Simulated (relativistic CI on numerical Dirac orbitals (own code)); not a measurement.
Electric-dipole transitions in Bh⁶⁵⁺

Calculated at this level of theory: Dirac-Coulomb-Breit CI, orbitals from a KLI potential per configuration, QED by a radiative potential, unscaled Slater integrals (own radial code, finite nucleus).

Configurations in the expansion (outside the closed core [Ar] 3d10): 4s2 4p6 4d6, 4s2 4p6 4d5 4f, 4s2 4p5 4d7, 4s2 4p5 4d6 4f, 4s 4p6 4d7, 4s 4p6 4d6 4f, 4s2 4p6 4d5 5s, 4s2 4p6 4d4 4f 5s, 4s2 4p6 4d5 5d, 4s2 4p6 4d5 6s, 4s 4p6 4d6 5s, 4p6 4d8, 4p5 4d9, 4p5 4d8 4f, 4s2 4p6 4d4 5s2, 4s2 4p6 4d3 4f 5s2, 4s2 4p5 4d4 4f 5s2, 4s 4p6 4d4 4f 5s2. Double excitations out of closed p, d and f shells are left out; levels of such configurations are missing from the list, as are those of other unlisted configurations, and high levels can miss mixing partners.

```
λ vac (Å)                  Lower                       Upper   A (s⁻¹)  E lower (10³ cm⁻¹)  E upper (10³ cm⁻¹)
   23.151   4s2 4p6 4d6 3F_4 [1]  4s2 4p6 4d5 4f 3D°_3 [139]  7.56e+12                 0.0              4319.6
   23.203   4s2 4p6 4d6 5D_4 [5]  4s2 4p6 4d5 4f 3G°_4 [321]  2.19e+12               952.9              5262.7
   23.213   4s2 4p6 4d6 3P_2 [2]  4s2 4p6 4d5 4f 3D°_1 [145]  8.01e+12                46.8              4354.7
   23.278   4s2 4p6 4d6 5D_4 [5]  4s2 4p6 4d5 4f 1F°_3 [318]  6.14e+12               952.9              5248.7
   23.284   4s2 4p6 4d6 5D_3 [4]  4s2 4p6 4d5 4f 5P°_2 [316]  4.03e+12               952.2              5246.9
   23.329   4s2 4p6 4d6 3F_4 [1]  4s2 4p6 4d5 4f 3F°_4 [134]  1.04e+13                 0.0              4286.4
   23.383   4s2 4p6 4d6 3F_4 [1]  4s2 4p6 4d5 4f 3D°_3 [132]  4.28e+12                 0.0              4276.7
   23.404   4s2 4p6 4d6 3P_2 [2]  4s2 4p6 4d5 4f 3D°_3 [139]  4.96e+12                46.8              4319.6
   23.445   4s2 4p6 4d6 3P_0 [3]  4s2 4p6 4d5 4f 3D°_1 [158]  9.93e+12               168.4              4433.7
   23.449   4s2 4p6 4d6 3G_5 [7]  4s2 4p6 4d5 4f 3G°_4 [321]  2.95e+12               998.0              5262.7
   23.522   4s2 4p6 4d6 5D_1 [6]  4s2 4p6 4d5 4f 3D°_2 [311]  4.64e+12               982.9              5234.3
   23.574   4s2 4p6 4d6 3P_2 [2]  4s2 4p6 4d5 4f 3D°_2 [135]  6.07e+12                46.8              4288.8
   23.585   4s2 4p6 4d6 3G_5 [7]  4s2 4p6 4d5 4f 3G°_5 [313]  5.49e+12               998.0              5237.9
   23.586   4s2 4p6 4d6 3H_6 [8]  4s2 4p6 4d5 4f 3G°_5 [313]  2.84e+12               998.2              5237.9
   23.634   4s2 4p6 4d6 5D_3 [4]  4s2 4p6 4d5 4f 3D°_3 [291]  3.37e+12               952.2              5183.3
   23.642   4s2 4p6 4d6 3P_2 [2]  4s2 4p6 4d5 4f 3D°_3 [132]  4.19e+12                46.8              4276.7
   23.643  4s2 4p6 4d6 3F_3 [14]  4s2 4p6 4d5 4f 3G°_4 [357]  5.55e+12              1140.1              5369.7
   23.649   4s2 4p6 4d6 3G_5 [7]  4s2 4p6 4d5 4f 3H°_6 [308]  2.32e+12               998.0              5226.5
   23.651   4s2 4p6 4d6 3H_6 [8]  4s2 4p6 4d5 4f 3H°_6 [308]  6.05e+12               998.2              5226.5
   23.738   4s2 4p6 4d6 3F_4 [1]  4s2 4p6 4d5 4f 3G°_5 [119]  8.08e+12                 0.0              4212.6
   23.747  4s2 4p6 4d6 3D_3 [10]  4s2 4p6 4d5 4f 3G°_4 [321]  2.68e+12              1051.5              5262.7
   23.776   4s2 4p6 4d6 5D_3 [4]  4s2 4p6 4d5 4f 3F°_4 [283]  3.31e+12               952.2              5158.0
   23.780   4s2 4p6 4d6 5D_4 [5]  4s2 4p6 4d5 4f 3F°_4 [283]  2.33e+12               952.9              5158.0
   23.787  4s2 4p6 4d6 1G_4 [13]  4s2 4p6 4d5 4f 1H°_5 [350]  6.96e+12              1134.2              5338.2
   23.846   4s2 4p6 4d6 5D_4 [5]  4s2 4p6 4d5 4f 5F°_5 [278]  5.14e+12               952.9              5146.5
   23.869   4s2 4p6 4d6 3H_6 [8]  4s2 4p6 4d5 4f 3I°_7 [292]  8.43e+12               998.2              5187.8
   23.995  4s2 4p6 4d6 1G_4 [13]  4s2 4p6 4d5 4f 1G°_4 [338]  3.78e+12              1134.2              5301.7
   24.068   4s2 4p6 4d6 3G_5 [7]  4s2 4p6 4d5 4f 3H°_6 [279]  4.76e+12               998.0              5152.9
   24.069   4s2 4p6 4d6 3H_6 [8]  4s2 4p6 4d5 4f 3H°_6 [279]  2.25e+12               998.2              5152.9
   30.247   4s2 4p6 4d6 3H_6 [8]  4s2 4p6 4d5 4f 3I°_7 [138]  9.46e+11               998.2              4304.4
```

Terms are leading LS components. Brackets give the number of a level in order of energy, since labels repeat. The list gives strong lines, with weight on those to low levels, without lines whose two gauges differ by over a factor of 2.5, among the lowest 400 of 8057 levels, so that lines to higher ones, which can be the strongest, are missing. Levels whose partners in the same complex of configurations lie outside the list can be far off, and so can their lines. Rates are taken at the computed energies, electric ones in the length gauge.

At this charge energies of transitions that change n are usually good to better than 1 %, and those within a shell (Δn = 0) to a few per cent.

LS names give the leading component of a level, which can be under half, so a name can repeat, a term be missing and a line seem to break the LS rules.

The calculation behind this took 9.3 s of wall time on one thread of Arm Neoverse V2. The host was shared, so the time is rough.
